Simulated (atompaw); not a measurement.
**Al: PAW (atompaw) pseudisation with PBE, non-relativistic reference atom.**

```json
{
  "Element": "Al (Z = 13)",
  "Generator": "atompaw 4.2.0.5",
  "Type": "PAW",
  "Functional": "PBE",
  "Relativity": "non-relativistic",
  "Frozen core": "[Ne]",
  "Valence charge": "3",
  "Reference configuration": "3s1.5 3p1.5",
  "Partial waves": "3s (bound): rc 2.30 bohr; 3s channel at 0.2 Ry: rc 2.45 bohr; 3p (bound): rc 2.45 bohr; 3p channel at 0.55 Ry: rc 2.45 bohr",
  "Local potential": "troulliermartins scheme with l = 2 at 0 Ry, radius 2.45 bohr",
  "Core correction": "smooth core density matched at 2.25 bohr",
  "Augmentation charge": "besselshape compensation charge, radius 1.95 bohr; PAW radius 2.45 bohr; waves and projectors: custom polynom vanderbiltortho"
}
```

Problem. Estimate the cutoffs (Ry, on a coarse ladder) from which the occupation-weighted sum of valence levels, in a spherical-Bessel basis at the reference potential, stays within 10 and 1 mRy of its value at 400 Ry.

Solution. 6 Ry and 10 Ry.

Problem. Does the potential have ghost states?

Solution. Ghost state, extra bound levels that the all-electron valence spectrum of the same l lacks: p at -15.4 eV. A true bound ghost makes a file unfit for plane-wave use.

Problem. Is the overlap operator S = 1 + Σ q|β⟩⟨β| positive definite (Bessel basis up to 400 Ry)?

Solution. Yes: its lowest eigenvalue is 0.24 (s channel).

Problem. Which valence shell sets the plane-wave cutoff?

Solution. 3s: its level needs 8 Ry to come within 1 mRy, against 6 Ry for 3p.

Time and hardware: the atompaw run behind this took 0.31 s on one thread (processor not recorded).
